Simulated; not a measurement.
Species: the titanium ion Ti4+. Configuration: [Ar] (the NIST ground configuration). Calculated with a radial shooting solver on a logarithmic mesh with Libxc functionals: scalar-relativistic Kohn-Sham, LDA (Slater exchange, Perdew-Wang correlation), spin-unpolarised, spherical densities, finite nucleus; Fermi nuclear charge, rms radius 3.5921 fm.

Local quantities along the radius. ELF = 1/(1 + alpha^2) is the electron localisation function; alpha = (tau - tau_W)/tau_unif compares the Pauli kinetic energy density with that of the uniform gas. tau is taken from the large components.

| r (bohr) | ELF | alpha |
|---|---|---|
| 0.004936 | 1.000 | 0.01602 |
| 0.00561 | 1.000 | 0.01659 |
| 0.006428 | 1.000 | 0.01734 |
| 0.007306 | 1.000 | 0.01821 |
| 0.008303 | 1.000 | 0.01928 |
| 0.009437 | 1.000 | 0.02059 |
| 0.01073 | 1.000 | 0.02221 |
| 0.01219 | 0.999 | 0.02423 |
| 0.01385 | 0.999 | 0.02677 |
| 0.01575 | 0.999 | 0.03000 |
| 0.0179 | 0.999 | 0.03416 |
| 0.02034 | 0.998 | 0.03961 |
| 0.02312 | 0.998 | 0.04688 |
| 0.02628 | 0.997 | 0.05677 |
| 0.02986 | 0.995 | 0.07053 |
| 0.03394 | 0.992 | 0.09014 |
| 0.03858 | 0.986 | 0.1188 |
| 0.04384 | 0.974 | 0.1618 |
| 0.05023 | 0.949 | 0.2329 |
| 0.05709 | 0.897 | 0.3385 |
| 0.06489 | 0.799 | 0.5022 |
| 0.07375 | 0.642 | 0.7463 |
| 0.08382 | 0.465 | 1.074 |
| 0.09526 | 0.331 | 1.422 |
| 0.1083 | 0.271 | 1.638 |
| 0.1231 | 0.284 | 1.586 |
| 0.1399 | 0.368 | 1.309 |
| 0.159 | 0.510 | 0.9811 |
| 0.1807 | 0.658 | 0.7214 |
| 0.2053 | 0.765 | 0.5535 |
| 0.2334 | 0.826 | 0.4597 |
| 0.2652 | 0.848 | 0.4234 |
| 0.3015 | 0.834 | 0.4465 |
| 0.3426 | 0.757 | 0.5669 |
| 0.3925 | 0.534 | 0.9350 |
| 0.4461 | 0.253 | 1.721 |
| 0.5071 | 0.125 | 2.649 |
| 0.5763 | 0.144 | 2.439 |
| 0.655 | 0.338 | 1.398 |
| 0.7444 | 0.657 | 0.7231 |
| 0.8461 | 0.830 | 0.4519 |
| 0.9616 | 0.884 | 0.3629 |
| 1.093 | 0.889 | 0.3532 |
| 1.242 | 0.866 | 0.3938 |
| 1.412 | 0.807 | 0.4896 |
| 1.605 | 0.688 | 0.6739 |
| 1.824 | 0.486 | 1.029 |
| 2.073 | 0.244 | 1.758 |
| 2.356 | 0.080 | 3.391 |
| 2.677 | 0.018 | 7.483 |
| 3.068 | 0.002 | 20.45 |
| 3.486 | 0.000 | 62.62 |
| 3.963 | 0.000 | 232.0 |

On this mesh the ELF has minima near r = 0.11, 0.51 bohr, which separate the shells, and maxima near 0.27 (0.85), 1.1 (0.89).

Cost: the calculation behind this took 0.06 s of wall time on one thread (processor not recorded).
